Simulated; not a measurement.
Numerical settings for neutral radium, [Rn] 7s2. All-electron calculation, non-relativistic Kohn-Sham, r2SCAN, spin-polarised, spherical densities, point nucleus; meta-GGA in the generalised Kohn-Sham scheme; relativity is left out, which matters for an element this heavy. Program: a radial shooting solver on a logarithmic mesh with Libxc functionals. The defaults (mesh step 0.008 in ln r, mesh end at 40 bohr or more with all orbitals vanishing there, Anderson mixing 0.5 over 9 steps, residual threshold near 1e-9 with the energy settled to 1e-9 hartree or 1e-11 of itself, here a cap of 85 iterations) give E = -23098.808 hartree and 7s at -3.019 eV in 11 iterations. Run on one thread of a shared host, so times are rough (Arm Neoverse N1): 0.3 s of CPU time, 0.3 s wall, 11 iterations on 2728 mesh points. Changes against that run (0 stands for a change within the tolerance of the run):

setting,iterations,converged,E (mhartree),e(7s) (meV),CPU (s)
mesh step in ln r 0.2,4,no,diverged,-,0.02
mesh step in ln r 0.003,11,yes,0,0,0.78
mesh step in ln r 0.12,4,no,diverged,-,0.03
mesh end (bohr) 5,9,level above zero,+679,+1.15e+04,0.2
mesh end (bohr) 8,11,yes,+54.2,+1.39e+03,0.28
residual threshold 0.001,8,yes,0,+0.696,0.24
residual threshold 0.01,8,yes,0,+0.696,0.24
mixing 1,10,yes,0,+0.0178,0.28
"linear mixing, mixing 0.05",85,no,+0.0349,-15.2,1.7
"linear mixing, mixing 0.5",22,yes,0,+0.038,0.5
mixing history 20,11,yes,0,0,0.31
iteration cap 3,3,no,+1.3,+11.2,0.1

Settled on a wrong energy, with an occupied level pushed above zero by the early mesh end: mesh end (bohr) 5 (+0.679 hartree). Apart from these: settings that end as converged yet miss the energy by more than 1 mhartree: mesh end (bohr) 8 (+0.0542 hartree). A mesh that ends early acts as a hard wall.
